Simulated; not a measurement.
Calculated with an electronic-structure code (gas phase, PBE0-D4/def2-TZVP geometries, no zero-point term in ΔE). CBS: MP2 limit from def2 TZ/QZ plus the TZ coupled-cluster correction, frozen cores. This one scheme is used for every species. DFT in def2-TZVPP. Elements past krypton have def2 core potentials. For Sn outer-core shells are correlated without core-valence functions, which leaves a few kJ/mol of doubt a bond. One conformer a species, not always the lowest.

Reaction (substitution at a C–N bond): `CN[CH2][SnH3]` + `NBF` → `FBN[CH2][SnH3]` + CH₃NH₂

```csv
species,r2SCAN-D4 energy (Eh)
`CN[CH2][SnH3]`,-350.68239
`NBF`,-181.34026
`FBN[CH2][SnH3]`,-436.18339
CH₃NH₂,-95.83595
```

Question: Work out ΔE.

Answer: ΔE = (-436.18339) + (-95.83595) − (-350.68239) − (-181.34026) = 0.00331 Eh = +0.09 eV. CCSD(T)/CBS gives +0.09 eV.

Largest T1 diagnostic among the species: 0.013.

Wall-clock times of runs on species here: CCSD(T)/def2-TZVPP single point (4 runs), 3.1 s to 12 min each. They ran on 2 to 4 threads of Arm Neoverse N1 or Arm Neoverse V1 (where recorded). Some shared hosts; development build.
